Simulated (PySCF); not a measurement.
**Computed structure and properties of [Tl(CCH)2]−**

System: [Tl(CCH)2]− (singlet); start: displaced along the imaginary mode (C2v). Method: PySCF 2.14.0, RKS PBE0, Tl def2-SVP with ECP60, C def2-SVP, H def2-SVP; non-relativistic Hamiltonian with scalar-relativistic core potentials where named; density fitting; no spin-orbit coupling.

Input of the relaxation:

```python
mol = gto.M(atom='''
Tl    -0.00496    -0.02331    -0.00000
C      0.05149     0.24211     2.81300
C     -0.00478    -0.02249     4.05351
H     -0.05200    -0.24453     5.13146
C      0.05149     0.24211    -2.81300
C     -0.00478    -0.02249    -4.05351
H     -0.05200    -0.24453    -5.13146''',
    basis={'Tl': 'def2-SVP', 'C': 'def2-SVP', 'H': 'def2-SVP'},
    ecp={'Tl': 'def2-SVP'},
    charge=-1, spin=0)
mf = dft.RKS(mol, xc='PBE0')
mf.grids.atom_grid = (50, 194)
mf = mf.density_fit()  # fitting sets: Tl def2-universal-JKFIT, C def2-universal-JKFIT, H def2-universal-JKFIT
mf.conv_tol = 1e-08; mf.max_cycle = 55
mf.kernel(dm0)  # dm0: converged density of the start geometry
# quasi-Newton relaxation in Cartesian coordinates to a largest gradient under 0.00045 Eh/bohr, steps kept in the point group
```

Run from Python with OMP_NUM_THREADS=2; the lines above give its settings. Where DIIS fails, smearing, a level shift and second-order steps follow.
It took 63 s on 2 threads of Arm Neoverse V2, on a shared host, from the converged density of the start.

Course of the relaxation:

```tsv
step	energy above end (eV)	largest force component within the symmetry (eV/Å)
0	1.1436	2.252
1	1.0589	2.394
2	0.9341	0.402
3	0.7932	1.261
4	0.6472	1.549
5	0.4788	1.095
6	0.2980	0.466
7	0.1901	0.184
20	0.0028	0.309
21	0.0010	0.042
22	0.0004	0.041
23	0.0001	0.058
24	0.0000	0.017
25	0.0000	0.016
```
(The steps between are left out.)

Relaxed geometry (C2v):

```xyz
7

Tl   -0.4019   -1.8898    0.0000
C    -0.0627   -0.2949    1.7893
C     0.0680    0.3198    2.8499
H     0.1879    0.8835    3.7588
C    -0.0627   -0.2949   -1.7893
C     0.0680    0.3198   -2.8499
H     0.1879    0.8835   -3.7588
```

```
     contact      Å
Tl1–C2 (CCH)  2.421
Tl1–C5 (CCH)  2.421
```

On the finer grid (75, 302):

The HOMO is -1.47 eV. The LUMO is 2.90 eV and the dipole about the centre of mass is 4.29 D. The set of Mulliken populations of Tl1 outside the core potential is s 3.86, p 7.03, d 10.05 and the D3(BJ) dispersion energy (not in the energies) is -0.131 eV.

```tsv
atom	Mulliken (e)	Löwdin (e)	spin (e)
Tl1	0.06	-0.10	0.00
C2	-0.12	-0.20	0.00
C3	-0.39	-0.25	0.00
H4	-0.03	0.00	0.00
C5	-0.12	-0.20	0.00
C6	-0.39	-0.25	0.00
H7	-0.03	0.00	0.00
```

On the grid (50, 194), as all that follows. Harmonic modes: a minimum within the noise of the softest modes; lowest 52 cm⁻¹ (negative: unstable), highest 3447 cm⁻¹, zero-point energy 0.915 eV.

Taking off one CCH (charge -1, singlet; the rest: singlet) in vacuum, both parts rigid, costs 2.05 eV; the small basis without counterpoise inflates it.

Rigid scan of CCH along the line from its metal, all other atoms held (where the atom bridges, its other bond changes as well):

```csv
distance to C2 (Å),energy (eV)
2.12,0.345
2.22,0.133
2.32,0.029
2.42,0.000
2.52,0.022
2.62,0.079
2.82,0.251
3.12,0.555
3.52,0.925
4.02,1.272
```

One start shape was tried, so this needn't be the lowest isomer.
